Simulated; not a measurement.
Reactions of CH$_{8}$BNOSi, SMILES `B[Si](C)(N)O`.

Calculated with an electronic-structure code (gas phase, PBE0-D4/def2-TZVP geometries, no zero-point term in ΔE). CCSD(T)/CBS adds triple-zeta CCSD(T) − MP2 to the extrapolated MP2 energy (def2 sets, frozen cores). This one scheme is used for every species, atoms too. Functionals use def2-TZVPP. No spin–orbit coupling; open shells (•) take unrestricted orbitals. Spin–orbit coupling would lower the free atoms: a little for B, C, O, Si. Bonds to Br, Ge are less sure, by a few kJ/mol each and by 10 to 20 or more in all where they break to atoms, as the def2 sets lack core-valence functions. Scalar relativity is left out up to krypton. One conformer a species, not always the lowest.

```
                                                                       reaction  CCSD/CBS(def2) (eV)  PBE-D4 (eV)  B2PLYP (eV)  HF/CBS(def2) (eV)  CCSD(T)/CBS(def2) (eV)
                                       `B[Si](C)(N)O` + H₂ → BH₃ + `C[SiH](N)O`                -0.50        -0.29        -0.52              -0.78                   -0.45
`B[Si](C)(N)O` + `F[CH]([SiH3])[GeH3]` → `B[CH](F)[GeH3]` + `C[Si](N)(O)[SiH3]`                -0.55        -0.79        -0.62              -0.41                   -0.59
                              `B[Si](C)(N)O` + SiH₄ → `C[Si](N)(O)[SiH3]` + BH₃                -0.15        -0.17        -0.14              -0.12                   -0.16
                                                `B[Si](C)(N)O` → `CB(N)O[SiH3]`                -2.30        -2.28        -2.39              -2.47                   -2.29
                                                `B[Si](C)(N)O` → `CB(N)[SiH2]O`                -0.77        -0.97        -0.86              -0.69                   -0.80
                                               `B[Si](C)(N)O` → `BC` + `N[Si]O`                 1.06         1.02         0.92               0.92                    1.08
                                `B[Si](C)(N)O` → B• + C• + 8 H• + N• + O• + Si•                48.44        49.58        48.55              36.12                   49.04
                                                  `B[Si](C)(N)O` → `BN[SiH2]OC`                -0.62        -0.59        -0.73              -0.86                   -0.62
                                   `B[Si](C)(N)O` + HBr → `C[Si](N)(O)Br` + BH₃                -1.49        -1.33        -1.47              -1.61                   -1.48
                                               `B[Si](C)(N)O` → `BN` + `C[Si]O`                 0.79         0.65         0.62               0.74                    0.78
```

Largest T1 diagnostic: 0.014, for `C[Si]O`.

Wall times of runs on species here (2 to 14 atoms): PBE-D4/def2-TZVPP single point (17 runs), 0.1 to 5 s each on 2 to 4 threads, plus one NVIDIA H100 GPU for one of the runs; PBE0-D4/def2-TZVPP single point (17 runs), 0.05 to 7 s each on 2 to 4 threads, plus one NVIDIA H100 GPU for one of the runs; CCSD(T)/def2-TZVPP single point (17 runs), 0.1 s to 4.2 min each on 2 to 4 threads, plus one NVIDIA H100 GPU for 2 of the runs; PBE0-D4/def2-TZVP relaxation (17 runs), 0.15 s to 2.7 min each on 2 to 4 threads, plus one NVIDIA H100 GPU for 2 of the runs; PBE0-D4/def2-TZVP vibrational analysis (11 runs), 0.15 s to 3 min each on 2 to 4 threads. They ran on various AMD EPYC and Arm Neoverse processors (where recorded). Some hosts and some GPUs were shared, and the program was a development build.
